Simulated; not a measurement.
Consider the substitution at a C–C bond: `CC(C)(C)C(C)(C)C` + `N[Si](N)(F)F` → `CN[Si](N)(F)F` + `CC(C)C(C)(C)C`.

Computed with an electronic-structure code on PBE0-D4/def2-TZVP structures; ΔE is electronic, products minus reactants. CCSD(T)/CBS adds triple-zeta CCSD(T) − MP2 to the extrapolated MP2 energy (def2 sets, frozen cores). Functionals use def2-TZVPP. One conformer a species, not always the lowest.

Problem. Is it downhill or uphill in electronic energy at CCSD(T)/CBS, and by how much? (Best estimate.)

Solution. The calculation gave: Uphill: ΔE = +0.43 eV.

Problem. What do these levels give: r2SCAN-D4, ωB97M-V, B2PLYP, PBE, r2SCAN, PBE0, HF/def2-TZVPP, MP2/def2-TZVPP, SCS-MP2/def2-TZVPP, CCSD/def2-TZVPP, HF/def2-QZVPP, HF/CBS(def2)? (Estimate.)

Solution. The program gave: r2SCAN-D4 0.38, ωB97M-V 0.40, B2PLYP 0.31, PBE 0.26, r2SCAN 0.36, PBE0 0.29, HF/def2-TZVPP 0.17, MP2/def2-TZVPP 0.50, SCS-MP2/def2-TZVPP 0.42, CCSD/def2-TZVPP 0.39, HF/def2-QZVPP 0.17, HF/CBS(def2) 0.17 eV.

Largest T1 diagnostic among the species: 0.010.

The D4 term adds +0.10 eV with B3LYP and +0.06 eV with PBE0; it sums over pairs of atoms, weighted by their polarisabilities, and B3LYP, whose exchange is more repulsive, gets the larger term. In def2-TZVPP, CCSD(T) changes the Hartree–Fock value by +0.26 eV (the triples alone add +0.04 eV) and MP2 changes it by +0.33 eV.

B3LYP here is the variant with VWN-RPA as its local correlation; programs differ in this.

Wall-clock times of runs on species here (9 to 26 atoms): PBE0-D4/def2-TZVPP single point (4 runs), 2 to 12 s each on 3 to 6 threads, plus one NVIDIA H100 GPU for 2 of the runs; PBE0-D4/def2-TZVP vibrational analysis, 6.4 min on 4 threads. They ran on AMD EPYC or Arm Neoverse V1 (where recorded). Some hosts and some GPUs were shared, so the times are rough. The program was a development build.
